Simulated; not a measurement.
`FCCO[SiH3]`, charge 0, multiplicity 1.

(1) Give a relaxed structure at PBE0-D4/def2-TZVP (the Gaussian-basis code of the program). (Estimate.)

## Answers

(1) The program gave:
Cartesian coordinates in Å:
```
F 0.672 -0.072 2.358
C 1.308 -0.572 1.240
C 0.360 -0.638 0.078
O 0.058 0.659 -0.372
Si -1.322 1.037 -1.182
H 2.150 0.085 1.007
H 1.678 -1.575 1.478
H -0.547 -1.174 0.389
H 0.837 -1.219 -0.724
H -1.331 2.510 -1.326
H -1.350 0.392 -2.525
H -2.512 0.569 -0.421
```
This is one stationary point; other conformers may exist.

Wall-clock times of runs on this molecule (12 atoms): PBE0-D4/def2-TZVP relaxation, 58 s; PBE0-D4/def2-TZVP vibrational analysis, 3.1 min. They ran on 4 threads of Arm Neoverse V1. The hosts were shared, and the program was a development build.
